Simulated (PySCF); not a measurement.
**29Si chemical shifts**

PySCF 2.14 calculation with geometry from GFN2-xTB and shielding tensors at PBE0/pcSseg-1 (GIAO); a single conformation, no solvent, equivalent nuclei averaged, no relativistic terms.

Shieldings were converted by a linear fit to measured shifts: 29Si: δ = 279.94 − 0.822σ (rms 8.9 ppm, 72 shifts, 25.8 ppm with the 6 outliers that the fit left out vs TMS, solution or neat liquid). A few per cent of atoms miss by over 2 rms, more outside the fitted compound classes.

Give the 29Si shifts of `P[SiH2][SiH2]C1CCC1`, `CN(N[SiH3])C(C)(C)C`, `CCCN(C)N(C)[SiH3]`, `C=C[C@H](C)C1=C[SiH2]C1`, `[SiH3]NC1C=C1`.

Answers


| compound | environment | δ (ppm) |
| --- | --- | --- |
| [PH2:1][SiH2:2][SiH2:3][CH:4]1[CH2:5][CH2:6][CH2:7]1 | Si3: silicon bonded to C, Si, 2 H | -53.1 |
| [PH2:1][SiH2:2][SiH2:3][CH:4]1[CH2:5][CH2:6][CH2:7]1 | Si2: silicon bonded to P, Si, 2 H | -87.9 |
| CN(N[SiH3])C(C)(C)C | silicon bonded to N, 3 H | -54.3 |
| CCCN(C)N(C)[SiH3] | silicon bonded to N, 3 H | -46.8 |
| C=C[C@H](C)C1=C[SiH2]C1 | silicon bonded to 2 C, 2 H, in a 4-membered ring | -52.9 |
| [SiH3]NC1C=C1 | silicon bonded to N, 3 H | -58.3 |

Timing: 5 timed runs behind this (PBE0/pcSseg-1 NMR shielding; inputs of 12 to 24 atoms) took 14 to 69 s of wall time each (median 39 s), on one thread of various Arm Neoverse and Intel Xeon processors (where recorded). Some hosts were shared with other jobs.
